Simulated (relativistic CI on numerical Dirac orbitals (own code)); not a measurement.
Computed by Dirac-Coulomb-Breit CI, KLI orbitals optimised for each configuration, model QED (radiative potential, 1s self-energy scaled to tabulated hydrogen-like ionisation energies), unscaled Slater integrals (own radial code, finite nucleus).

The strongest absorption lines from the ground level of an ion, among the configurations computed and to levels below about 645 eV (vacuum wavelength in Å, gf): 22.569 (0.0005), 23.031 (0.056), 23.133 (0.0097), 23.501 (0.74), 23.590 (0.017), 23.736 (0.0016), 23.843 (0.044), 24.489 (0.00029).

**Question.** Which ion is it?
A. Cm38+
B. No42+
C. Cm36+
D. Th30+

**Answer.** C. Cm36+ has 60 electrons and the ground level 4d10.4f14 1S_0; the strongest line goes to 4d10.4f13.5d 1P°_1. The pattern of lines fixes the number of electrons, and along that sequence the line energies rise steadily with the charge (about as its square where n changes within one kind of shell, about linearly where n is kept but much faster in heavy ions where fine structure, which grows about as Z⁴, sets the gap, and irregularly where shells cross), which fixes Z. Configurations outside the model, such as inner-shell arrays, can give stronger lines. At this charge energies of transitions that change n are usually good to better than 1 %, and those within a shell (Δn = 0) to a few per cent.

LS names give the leading component of a level, which can be under half, so a name can repeat, a term be missing and a line seem to break the LS rules.

The calculation behind this took 3.3 s on one thread (processor not recorded).
